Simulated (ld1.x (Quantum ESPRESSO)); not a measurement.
# Configuration tests for Hf (TM)

ld1.x (Quantum ESPRESSO) 7.5 input, shortened:

```
&input
   title='Hf', zed=72., rel=1, dft='PBESOL', iswitch=3,
   config='[Xe] 4f13.5 5d2.5 6s2 6p0'
 /
 &inputp
   pseudotype=2, tm=.true., lloc=0,
   nlcc=.true., rcore=0.40
 /
4
5P  2  1   6.00   0.00  1.50  1.50  0.0
5D  3  2   2.50   0.00  2.35  2.35  0.0
4F  4  3  13.50   0.00  0.85  0.85  0.0
5S  1  0   2.00   0.00  1.75  1.75  0.0
 &test
   configts(1)='4f13.5 5s2 5p6 5d2.5 6s2 6p0'
 /
```

Occupied shells without a wave of their own: 6s. They enter only through the test configuration that unscreens the potential, and ld1.x also counts them in the model core charge.

Energies are relative to the spin-unpolarised reference configuration 4f13.5 5s2 5p6 5d2.5 6s2 6p0; without spin polarisation the order of configurations can differ from experiment. Not all tests gave a result: 1 of 7 tests not solved or not reliable. Left out of the table: 4f14 5s2 5p6 5d2 6s2 6p0 (solver errors, printed error -7994 eV).

ld1.x takes every shell without a wave as core, so the model core holds the 6s electrons as well and exchange and correlation see them twice. This cancels in the reference configuration, but the file is broken for other ones, and its errors say nothing about a proper core correction.

| valence configuration | charge | ΔE all-electron (eV) | error AE − PS (meV) |
| --- | --- | --- | --- |
| 4f14 5s2 5p6 5d2 6s1 6p0 | +1 | 0.088 | -1482 |
| 4f14 5s2 5p6 5d2 6s0 6p0 | +2 | 14.250 | -3899 |
| 4f14 5s2 5p6 5d1 6s2 6p1 | 0 | -5.913 | -174 |
| 4f14 5s2 5p6 5d1 6s2 6p0 | +1 | -1.381 | -314 |
| 4f14 5s2 5p6 5d2 6s0 6p1 | +1 | 4.803 | -2891 |
| 4f14 5s2 5p6 5d2 6s0 6p2 | 0 | -0.001 | -2525 |

These tests converged, but a pseudo level misses the all-electron one widely, so the file describes the atom poorly there or has found another state: 4f14 5s2 5p6 5d2 6s0 6p0: empty 6s by 3.0 eV; 4f14 5s2 5p6 5d2 6s0 6p1: empty 6s by 2.2 eV.

The potential misses its own reference levels by up to 1.2 eV, so it is not fit for use.

Cost: the calculation behind this needed 3.5 s on one thread (processor not recorded).
